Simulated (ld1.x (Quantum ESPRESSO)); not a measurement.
**A failed generation for U (Z = 92)**

Input:

```
&input
   title='U', zed=92., rel=1, dft='PBE', iswitch=3,
   config='[Rn] 5f3 6d1 7s1.5 7p0',
   nld=4, rlderiv=4.45, eminld=-6.0, emaxld=5.0, deld=0.02
 /
 &inputp
   pseudotype=2, tm=.true., lloc=0,
   nlcc=.false.,
   file_pseudopw='U.UPF', file_wfcaegen='ae.wfc', file_wfcncgen='nc.wfc', file_beta='beta', file_chi='chi'
 /
4
6P  2  1   6.00   0.00  2.74  2.74  0.0
6D  3  2   1.00   0.00  4.12  4.12  0.0
5F  4  3   3.00   0.00  1.32  1.32  0.0
6S  1  0   2.00   0.00  1.88  1.88  0.0
 &test
   configts(1)='5f3 6s2 6p6 6d1 7s1.5 7p0'
 /
```

```bash
ld1.x < U.in > U.out
```

End of the output:

```
     s(7P/7P) =  1.000000  <r> =   5.4507  <r2> =   33.5407  r(max) =   4.6679

     ------------------------ End of All-electron run ------------------------

     Computing logarithmic derivative in   4.46818

       Warning: n=2, l=1 expected 0 nodes, found 1
       Setting wfc to zero for this iteration
       (This warning will only be printed once per wavefunction)

       Warning: n=3, l=2 expected 0 nodes, found 1
       Setting wfc to zero for this iteration
       (This warning will only be printed once per wavefunction)

       Warning: n=2, l=0 expected 1 nodes, found 0
       Setting wfc to zero for this iteration
       (This warning will only be printed once per wavefunction)

 %%%%%%%%%%%%%%%%%%%%%%%%%%%%%%%%%%%%%%%%%%%%%%%%%%%%%%%%%%%%%%%%%%%%%%%%%%%%%%
     Error in routine run_pseudo (1):
     Errors in PS-KS equation
 %%%%%%%%%%%%%%%%%%%%%%%%%%%%%%%%%%%%%%%%%%%%%%%%%%%%%%%%%%%%%%%%%%%%%%%%%%%%%%

     stopping ...
```

Q: Why did it fail, and what change makes it run?

A: The run stopped because the pseudo-atom solver did not find the valence states with the expected number of nodes, which is the usual sign of a ghost state. A run that differs only in the following succeeds: all radii scaled by about 0.80 (s 1.50, p 2.20, d 3.30, f 1.05 bohr). Other answers can fit too; this one was computed.

Of two timed runs behind this (1 unconverged or failed), the shorter lasted 0.78 s of wall time and the longer 4.3 s, on one thread (processor not recorded). Quantum ESPRESSO was version 7.5.
